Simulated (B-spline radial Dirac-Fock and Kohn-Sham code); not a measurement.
**No⁺: non-radiative channels of the N3 vacancy**

System: nobelium as No⁺, [Rn] 5f14 7s1.

Input of the calculation (task.json; shells as n, l, electrons):

```json
{"items": [{
  "Z": 102,
  "q": 1,
  "cfg": [[1, 0, 2], [2, 0, 2], [2, 1, 6], [3, 0, 2], [3, 1, 6], [3, 2, 10], [4, 0, 2], [4, 1, 6], [4, 2, 10], [4, 3, 14], [5, 0, 2], [5, 1, 6], [5, 2, 10], [5, 3, 14], [6, 0, 2], [6, 1, 6], [7, 0, 1]],
  "A": 259,
  "rrms": 5.8989,
  "do": ["binding", "quiet", "decay"],
  "holes": ["K", "L1", "L2", "L3", "M1", "M2", "M3", "M4", "M5", "N1", "N2", "N3", "N4", "N5", "N6", "N7"]
}]}
```

Command: `python xray_run.py task.json out`

These are calculated numbers from a B-spline atomic structure program; the model is independent-particle rates on relativistic LDA orbitals of the hole state (multipoles up to L = 3, Coulomb Auger matrix elements, transition energies from Dirac-Fock). Kinetic energies are configuration averages from the vacuum level; the two-hole energies are estimated from single-hole states.

```
transition  kinetic energy (eV)  width (meV)  share (%)
   N3-N5O3                68.68         1430       14.7
   N3-N4O5                142.2          311        3.2
   N3-N5O4                199.4         1320       13.6
   N3-N5O5                216.6         1560       16.1
   N3-N5P1                    –          247        2.5
   N3-N7O1                318.0          297        3.1
   N3-N5P2                333.6          225        2.3
   N3-N5O7                366.7          263        2.7
   N3-N6O3                497.5          554        5.7
   N3-N7O3                517.9          670        6.9
```

A dash stands for an energy that rests on an unreliable hole state.

Coster-Kronig rates are the weakest part of this model and often come out 1.5 to 2.5 times too large. The listed channels hold 71 % of the non-radiative rate. Summed by principal shells, of 9.69 eV in all: NNO 80.6 %, NNP 10.1 %, NOO 7.4 %, NOP 1.0 %, NNN 0.7 %, NNQ 0.2 %.
